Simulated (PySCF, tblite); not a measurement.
Species: C₅H₁₄NPS.
Cartesian coordinates in Å at the GFN2-xTB level; atoms count from 1:
```
atom  x, y, z in Å
C1     2.1526   -0.8664    0.4183
C2     1.6468   -0.1564   -0.8277
P3     0.0493    0.7400   -0.6063
C4     0.4146    1.9552    0.7206
S5    -0.6647    1.5150   -2.2435
N6    -0.9440   -0.4097    0.1882
C7    -1.2567   -1.5490   -0.6621
C8    -2.1637    0.1679    0.7327
H9     1.3974   -1.5467    0.8031
H10    2.3971   -0.1502    1.1984
H11    3.0504   -1.4355    0.1838
H12    1.5204   -0.8513   -1.6624
H13    2.3541    0.6092   -1.1643
H14    1.3422    2.4591    0.4501
H15    0.5210    1.4671    1.6858
H16   -0.3795    2.6991    0.7534
H17   -1.8996   -1.2699   -1.5060
H18   -0.3379   -1.9822   -1.0534
H19   -1.7713   -2.3020   -0.0628
H20   -2.6844   -0.6006    1.3061
H21   -2.8363    0.5347   -0.0524
H22   -1.9182    0.9918    1.3996
```

Computed, not measured: PBE0/pcSseg-1 in PySCF (dipole) on a GFN2-xTB geometry, gas phase.

Take the most abundant isotopes and a rigid rotor. The values belong to one conformer with, in the numbering `[CH3:1][CH2:2][P@@:3]([CH3:4])(=[S:5])[N:6]([CH3:7])[CH3:8]`, C1–C2–P3–C4 60°, C2–P3–N6–C7 -67°.

Give the principal moments of inertia and the rotational constants in cm⁻¹.

Ia = 343.50, Ib = 386.68, Ic = 478.67 u·Å²; 505379 MHz·u·Å²/I gives 1471, 1307 and 1056 MHz, that is A = 0.04908, B = 0.04360, C = 0.03522 cm⁻¹.

Classify the top.

An asymmetric top: κ = (2 × 1307 − 1471 − 1056)/(1471 − 1056) = 0.21.

What does the inertial defect say?

Not planar: Δ = Ic − Ia − Ib = -251.50 u·Å². For a rigid frame Δ = −2 Σ m c², so Σ m c² = 125.75 u·Å² lies off the ab plane: 34.19 from hydrogen and 91.56 from heavier atoms. The atom farthest from that plane is 2.50 Å away.

Give the other two planar moments, Paa and Pbb, and the rms extents of the mass along the axes.

Paa = Σ m a² = (Ib + Ic − Ia)/2 = 260.93 and Pbb = Σ m b² = (Ia + Ic − Ib)/2 = 217.74 u·Å². With the mass M = 151.06 u, the rms extents √(P/M) along a, b and c are 1.31, 1.20, 0.91 Å.

Which lines would a microwave search look for?

The dipole components are |μa| = 3.44 D, |μb| = 2.03 D, |μc| = 1.37 D. The squared components, which scale the intensities, stand as 1.00 : 0.35 : 0.16 (a : b : c). Some of the stronger lines:

| type | branch | J(Ka,Kc) | MHz | lower level (cm⁻¹) |
| --- | --- | --- | --- | --- |
| a | Q | 2(1,1) ← 2(1,2) | 754 | 0.234 |
| b | Q | 3(2,1) ← 3(1,2) | 808 | 0.503 |
| b | Q | 4(3,1) ← 4(2,2) | 965 | 0.863 |
| a | R | 2(0,2) ← 1(0,1) | 4580 | 0.079 |
| a | R | 3(2,2) ← 2(2,1) | 7088 | 0.275 |
| c | R | 3(2,1) ← 2(1,1) | 8134 | 0.259 |
| c | R | 3(3,1) ← 2(2,1) | 8613 | 0.275 |
| b | R | 4(0,4) ← 3(1,3) | 8762 | 0.455 |
| c | R | 4(2,2) ← 3(1,2) | 10788 | 0.503 |
| c | R | 4(2,3) ← 3(1,3) | 11027 | 0.455 |
| b | R | 4(4,1) ← 3(3,0) | 11464 | 0.565 |

Estimate the classical rotational partition function at 50 K, 100 K and 298.15 K.

Point group C1, symmetry number σ = 1; q = (√π/σ)·√((kT/h)³/(ABC)), k/h = 20836.6 MHz/K: 41800 at 50 K, 118000 at 100 K, 609000 at 298.15 K.

Its GFN2-xTB frequencies are all real (lowest 58 cm⁻¹). These are rigid-rotor constants of the computed structure; measured ground-state constants (B0) also hold zero-point vibration. A rigid rotor knows nothing of internal rotation, which can split or shift real lines. Quadrupole hyperfine structure (14N) is left out.

Cost: one of the runs behind this, the PBE0/pcSseg-1 NMR shielding run (22 atoms in its input), took 2.1 min of wall time on one thread (processor not recorded).
